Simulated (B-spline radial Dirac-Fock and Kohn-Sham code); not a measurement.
Widths and yields of inner-shell holes in At⁵⁺

System: the At⁵⁺ ion, [Xe] 4f14 5d10 6s2.

The computed values come from an atomic code on a B-spline grid: independent-particle radiative and Coulomb Auger rates from relativistic LDA hole-state orbitals, with Dirac-Fock energies.

Partial widths are in eV. Coster-Kronig decay leaves a hole in the same principal shell; its rates are the weakest part of the model, often 1.5 to 2.5 times too large and more for N holes. Holes without an open Auger channel, or with an unreliable SCF state, are not listed.

```
      hole  radiative   Auger  Coster-Kronig   total  fluorescence yield  lifetime (fs)
    K (1s)       65.8    1.82              0    67.7               0.973        0.00973
   L1 (2s)       1.63    2.12           11.2    14.9               0.109         0.0441
L2 (2p1/2)       2.84    3.02          0.795    6.65               0.427         0.0990
L3 (2p3/2)       2.46    4.18              0    6.64                   ?              ?
   M1 (3s)     0.0684    1.42           17.5    19.0             0.00359         0.0346
M2 (3p1/2)     0.0773    1.51           11.8    13.4             0.00576         0.0490
M3 (3p3/2)     0.0841    1.99           8.32    10.4             0.00809         0.0633
M4 (3d3/2)      0.105    2.72        0.00329    2.83              0.0371          0.233
M5 (3d5/2)     0.0982    2.88              0    2.98              0.0330          0.221
   N1 (4s)    0.00305   0.294           11.4    11.7            0.000261         0.0563
N2 (4p1/2)    0.00452   0.297           12.6    12.9            0.000351         0.0511
N3 (4p3/2)    0.00313   0.329           7.55    7.89            0.000397         0.0835
N4 (4d3/2)    0.00258   0.462           6.34    6.80            0.000379         0.0968
N5 (4d5/2)    0.00211   0.526           5.36    5.89            0.000359          0.112
N6 (4f5/2)   4.23e-05  0.0898              0  0.0899            0.000471           7.32
N7 (4f7/2)   3.89e-05  0.0807              0  0.0808            0.000482           8.15
```

**Question.** What are the fluorescence yield and the lifetime of the L3 (2p3/2) hole?

**Answer.** The yield is the radiative width over the total, 0.370, and the lifetime is ħ/Γ = 0.0992 fs.
